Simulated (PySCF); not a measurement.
**Core-level binding energies of `C=C(C)[SiH2]N[SiH3]`**

Compound: C₃H₁₁NSi₂.
Bonds: C1–C2 (double), C2–C3, C2–Si4, Si4–N5, N5–Si6. Hydrogens: H7, H8 on C1; H9, H10, H11 on C3; H12, H13 on Si4; H14 on N5; H15, H16, H17 on Si6.

Theory: delta-SCF UKS SCAN, pcX-2 on the ionised atom, pcseg-1 elsewhere, spin-free X2C in PySCF. Vertical ΔSCF values, vacuum level as zero.

Task: List the computed XPS lines with their assignment.

Result: 
```
atom(s)                  bonded to     level  binding energy (eV)  2p1/2 (eV)  above the level's lowest (eV)  count
    Si4               N, C and 2 H  Si 2p3/2               106.65      107.27                           0.00      1
    Si6                  N and 3 H  Si 2p3/2               107.01      107.63                          +0.36      1
     C1    C (double bond) and 2 H      C 1s               289.92           –                           0.00      1
     C2  C (double bond), C and Si      C 1s               289.94           –                          +0.02      1
     C3                  C and 3 H      C 1s               290.72           –                          +0.80      1
     N5                 H and 2 Si      N 1s               404.14           –                           0.00      1
    Si4               N, C and 2 H     Si 1s              1846.53           –                           0.00      1
    Si6                  N and 3 H     Si 1s              1846.88           –                          +0.35      1
```

Lowest listed C 1s: C1, bonded to C (double bond) and 2 H. Highest, 0.80 eV above it: C3, bonded to C and 3 H. Summing the Pauling electronegativity differences to the bonded atoms, each weighted by its formal bond order, gives -0.70 for the lowest site and -1.05 for the highest; the largest sum, -0.65, belongs to C2, 0.78 eV below the top. The smallest sum, -1.05, belongs to C3, 0.80 eV above the lowest. The values 289.92 and 289.94 eV lie too close for their order to be trusted.

The listed Si 1s values span 0.35 eV, from Si4 (bonded to N, C and 2 H) to Si6 (bonded to N and 3 H).

The listed Si 2p3/2 values span 0.36 eV, from Si4 (bonded to N, C and 2 H) to Si6 (bonded to N and 3 H). Summing the Pauling electronegativity differences to the bonded atoms, each weighted by its formal bond order, gives +2.39 for the lowest site and +2.04 for the highest; the largest sum, +2.39, belongs to Si4, 0.36 eV below the top. The smallest sum, +2.04, belongs to Si6, 0.36 eV above the lowest.

Task: Which photon energy gives electrons from Si 1s of Si4 a kinetic energy of 50 eV, and what is their de Broglie wavelength?

Result: hν = 1846.53 + 50 = 1896.53 eV, recoil neglected; λ = 12.264 Å/√(E/eV) = 1.73 Å.

The 2p values add to the ΔSCF energy of one spin-free hole a correction within the shell (spin–orbit coupling, ligand field). 2p1/2 minus 2p3/2 (ligand field included): Si 0.62 eV. Isolated species at its PBE0-D3(BJ)/def2-SVP geometry (one conformer only).

The run took 1.8 min of wall time on an Arm Neoverse V1 with one thread, no GPU (shared host).

The values belong to the conformer `[CH2:1]=[C:2]([CH3:3])[SiH2:4][NH:5][SiH3:6]`: C1–C2–Si4–N5 -2°, C2–Si4–N5–Si6 -83°.
